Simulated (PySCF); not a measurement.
## Static response to an electric field

Species: C5H7BCl2.
Structure used (PBE0-D3(BJ)/def2-SVP), in Å, numbered top down from 1:
```xyz
15
C5H7BCl2 angstrom
C      3.2456   -0.0134    1.1034
C      2.5253    1.1071    0.8670
C      1.0682    1.0109    0.7220
C      0.1893    2.0240    0.7613
C     -1.2881    1.8694    0.6592
B      3.3389    2.4179    0.6483
Cl     2.8247    3.6679   -0.4725
Cl     4.8764    2.6766    1.4614
H      2.7645   -0.9961    1.1640
H      4.3297    0.0172    1.2348
H      0.6737   -0.0094    0.6224
H      0.5617    3.0478    0.8770
H     -1.7897    2.2527    1.5641
H     -1.6890    2.4535   -0.1866
H     -1.5824    0.8185    0.5223
```

Level: wB97X-D/def2-SVPD (PySCF), static field, nuclei fixed, core orbitals frozen in the response. The polarisability tensor in these axes (au):

```
x   129.96 -11.71   9.25
y   -11.71 109.87  -9.48
z     9.25  -9.48  77.07
```

Task: Give the principal values, the mean and the anisotropy Δα = √{½[(α1 − α2)² + (α2 − α3)² + (α1 − α3)²]}.

Result: Principal values 73.85, 105.17 and 137.88 au; mean 105.63 au = 15.65 Å³ = 17.42 × 10⁻⁴⁰ C²·m²/J; Δα = 55.46 au (53 % of the mean).

Task: What is the dipole moment, and where does it point?

Result: (-1.46, -1.34, 0.24) D, 1.99 D in size, pointing from the negative to the positive side. Measured along this direction, the outermost atoms are Cl8 at the negative end and H15 at the positive end.

Task: Find the Langevin capture rate constant for O2+ (31.990 u) meeting this molecule (148.002 u), k = 2.342 × 10⁻⁹ cm³/s × √(α in Å³ / reduced mass in u).

Result: The reduced mass is 26.30 u, so k = 1.81 × 10⁻⁹ cm³/s. The formula leaves out the permanent dipole, which adds to the capture rate.

Task: In TDDFT the mean static polarisability is Σ f/ω² over all singlet excitations (ω in hartree). How much of it do the 6 lowest give? Their energies (eV) and oscillator strengths: 4.52, 0.0944; 5.73, 0.0400; 5.76, 0.0857; 5.89, 0.3494; 6.68, 0.0879; 6.78, 0.0385.

Result: They add up to 15.77 au, 14.9 % of the 105.63 au; the largest single term is 7.45 au, from the state at 5.89 eV. Terms in order: 3.42, 0.90, 1.92, 7.45, 1.46, 0.62 au. Higher excitations give the rest. The strengths listed sum to 0.696.

Task: Give the principal axes and the span of the nuclei along them.

Result: Largest value along (0.88, -0.43, 0.20), where the nuclei span 6.63 Å; middle along (0.47, 0.87, -0.14), 4.68 Å; least along (-0.11, 0.22, 0.97), 2.19 Å. The response follows the extents in order.

Task: Refractivity n − 1 of an ideal gas of it at 500 K and 1 atm, from the electronic α?

Result: N = p/kT = 1.4678 × 10¹⁹ cm⁻³, so n − 1 = 2π × N × 15.65 × 10⁻²⁴ cm³ = 1444 × 10⁻⁶ at long wavelengths.

The structure is a single PBE0-D3(BJ)/def2-SVP conformer in the gas phase; no vibrational or solvent corrections.

Run time: the TDDFT wB97X-D/def2-SVPD run behind this (15 atoms in its input) took 61 s of wall time on one thread of Arm Neoverse V1, with a peak memory of 1 GiB. The host was shared, so the time is rough.
